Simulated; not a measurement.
All-electron atom: neutral polonium in [Hg] 6p4. Calculated with a radial shooting solver on a logarithmic mesh with Libxc functionals: scalar-relativistic Kohn-Sham, Slater X-alpha with alpha = 0.788, spin-polarised, spherical densities, finite nucleus; open shells are filled with parallel spins first (spin-orbit coupling, left out, can overturn this in heavy ions); Fermi nuclear charge, rms radius 5.5628 fm.

Normalised radial functions P(r) = r R(r), r in bohr:

r,6s up,6p down
0.001105,0.0421,0.0012
0.001497,0.0514,0.0019
0.002029,0.0618,0.0032
0.002772,0.0731,0.0053
0.003757,0.0832,0.0086
0.005091,0.0905,0.0138
0.006956,0.0912,0.0220
0.009427,0.0806,0.0339
0.01278,0.0535,0.0504
0.01745,0.0055,0.0713
0.02365,-0.0570,0.0917
0.03232,-0.1184,0.1026
0.0438,-0.1397,0.0877
0.05936,-0.0839,0.0330
0.08109,0.0550,-0.0592
0.1099,0.1838,-0.1350
0.1489,0.1575,-0.1154
0.2035,-0.0764,0.0358
0.2758,-0.2761,0.1896
0.3737,-0.1378,0.1478
0.5106,0.2671,-0.1159
0.692,0.4113,-0.3146
0.9378,0.0293,-0.1871
1.281,-0.5593,0.2176
1.736,-0.8215,0.5699
2.353,-0.6714,0.6684
3.215,-0.3456,0.5308
4.357,-0.1138,0.3129
5.905,-0.0217,0.1351
8.067,-0.0019,0.0387

6s up: eigenvalue -17.965 eV, 5 radial nodes at r = 0.0180, 0.0726, 0.187, 0.418, 0.952 bohr, <r> = 2.04 bohr, 90 % of the charge inside 2.96 bohr. 6p down: eigenvalue -4.706 eV, 4 radial nodes at r = 0.0670, 0.192, 0.452, 1.10 bohr, <r> = 2.80 bohr, 90 % of the charge inside 4.26 bohr.

The calculation behind this took 0.22 s of wall time on one thread (processor not recorded).
